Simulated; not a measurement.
Reactions of Br3HSi, SMILES `Br[SiH](Br)Br`.

Computed with an electronic-structure code on PBE0-D4/def2-TZVP structures; ΔE is electronic, products minus reactants. CCSD(T)/CBS is the MP2 limit (def2-TZVPP, def2-QZVPP) plus CCSD(T) − MP2 in def2-TZVPP, frozen cores. This one scheme is used for every species, atoms too. DFT in def2-TZVPP. Open shells (•) are unrestricted, without spin–orbit coupling. Spin–orbit coupling would lower the free atoms: a little for Si; clearly for Br. Bonds to Br are less sure, by a few kJ/mol each and by 10 to 20 or more in all where they break to atoms, as the def2 sets lack core-valence functions. Scalar relativity is left out up to krypton.

```tsv
reaction	revPBE-D4 (kcal/mol)	ωB97M-V (kcal/mol)	CCSD(T)/CBS(def2) (kcal/mol)
`Br[SiH](Br)Br` + H₂ → `Br[SiH2]Br` + HBr	18.6	16.7	17.3
`Br[SiH](Br)Br` → `Br[Si]Br` + HBr	50.2	52.7	55.5
`Br[SiH](Br)Br` → 3 Br• + H• + Si•	322.9	325.7	334.4
`Br[SiH](Br)Br` + CH₄ → `C[SiH](Br)Br` + HBr	19.9	19.2	19.8
`Br[SiH](Br)Br` → Br₂ + `[SiH]Br`	105.2	109.2	112.2
`Br[SiH](Br)Br` + SiH₄ → `[SiH3][SiH](Br)Br` + HBr	18.1	21.4	20.7
```

Largest T1 diagnostic: 0.012, for Si•.

Wall-clock times of runs on species here (2 to 8 atoms): revPBE-D4/def2-TZVPP single point (11 runs), 0.1 to 3.5 s each; MP2/def2-QZVPP single point (5 runs), 9.5 to 39 s each. They ran on 2 to 4 threads of various AMD EPYC, Arm Neoverse and Intel Xeon processors (where recorded). Some hosts were shared with other jobs. The program was a development build.
